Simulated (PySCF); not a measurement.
Below is a simulated gas-phase C 1s photoelectron spectrum of `C[CH](C)[AlH-]1[Cl+][AlH2-][Cl+]1`.

Every computed line was given a Gaussian of 0.5 eV full width at half maximum and an area set by the number of equivalent atoms; the highest printed point is 100. The calculation used delta-SCF UKS SCAN, pcX-2 on the ionised atom, pcseg-1 elsewhere, spin-free X2C in PySCF 2.14.0.

binding energy (eV), intensity and a bar:
```
    289.1          0 
    289.2          1 
    289.3          3 #
    289.4          8 ##
    289.5         17 #####
    289.6         30 #########
    289.7         43 #############
    289.8         50 ###############
    289.9         46 ##############
    290.0         36 ###########
    290.1         26 ########
    290.2         26 ########
    290.3         39 ############
    290.4         64 ###################
    290.5         89 ###########################
    290.6        100 ##############################
    290.7         90 ###########################
    290.8         65 ####################
    290.9         38 ###########
    291.0         18 #####
    291.1          7 ##
    291.2          2 #
    291.3          0
```

Q: Count the maxima, the lines and the sites behind this envelope.

A: The curve has 2 maxima (at 289.8 and 290.6 eV). Under it lie 2 lines from 2 inequivalent carbon sites.

Q: Decompose the envelope and assign each component. Numbering: `[CH3:1][CH:2]([CH3:3])[AlH-:4]1[Cl+:5][AlH2-:6][Cl+:7]1`.

A: 
```json
{"position (eV)": "289.81", "relative area": "1", "line": "C 1s", "atoms": "C2", "environment": "sp3 CH carbon"}
{"position (eV)": "290.60", "relative area": "2", "line": "C 1s", "atoms": "C1/C3", "environment": "methyl carbon"}
```

Q: What are the centre and the root-mean-square width of the whole band?

A: The area-weighted mean of the lines is 290.34 eV. Their own spread about it is 0.37 eV (rms) and each Gaussian has σ = 0.5/2.355 = 0.21 eV; the variances add, which gives 0.43 eV.

The listed C 1s values span 0.79 eV, from C2 (bonded to 2 C, H and Al) to C1/C3 (bonded to C and 3 H). Summing the Pauling electronegativity differences to the bonded atoms, each weighted by its formal bond order, gives -1.29 for the lowest site and -1.05 for the highest.

Shake-up satellites, vibrational structure and lifetime widths aren't simulated. One atom of each set of topologically equivalent atoms was ionised and stands for the set; in this conformer not all members are related by symmetry, and their own values weren't computed. Geometry: PBE0-D3(BJ)/def2-SVP, one conformer, isolated molecule.

The run took 60 s on one thread of an x86-64 server, on a shared host.

Shape of the structure used: `[CH3:1][CH:2]([CH3:3])[AlH-:4]1[Cl+:5][AlH2-:6][Cl+:7]1`: C1–C2–Al4–Cl5 -175°.
